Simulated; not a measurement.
Results of a calculation; reference values are marked as such.
Question: The table gives one normalised radial function P(r) = r R(r) of Pu45+ in [Kr] 4d10 4f3 (r in bohr). Code: a radial shooting solver on a logarithmic mesh with Libxc functionals. Model: scalar-relativistic Kohn-Sham, BLYP, spin-polarised, spherical densities, finite nucleus; open shells are filled with parallel spins first (spin-orbit coupling, left out, can overturn this in heavy ions); Fermi nuclear charge, rms radius 5.8948 fm.

r,P
0.0006021,0.0000
0.000863,0.0001
0.001237,0.0001
0.001773,0.0003
0.002541,0.0009
0.003642,0.0022
0.005221,0.0056
0.007483,0.0142
0.01073,0.0353
0.01537,0.0848
0.02204,0.1929
0.03133,0.3981
0.04491,0.7390
0.06437,1.1349
0.09226,1.2628
0.1322,0.6211
0.1895,-0.8241
0.2717,-1.9693
0.3894,-1.6617
0.5582,-0.6045
0.8,-0.0777

Which n and l does it have? It may be an empty orbital.

Answer: n = 4, l = 2: the number of nodes gives n - l - 1 = 1, the rise at small r (about r^(l+1), flatter next to the nucleus through relativity) gives l, and the extent must fit the shell. The curve is that of 4d down; the table hardly tells the two spins apart. 4d down: eigenvalue -2538.2 eV, 1 radial node at r = 0.157 bohr, <r> = 0.315 bohr, 90 % of the charge inside 0.459 bohr.

Time and hardware: the run behind this needed 0.22 s on one thread (processor not recorded).
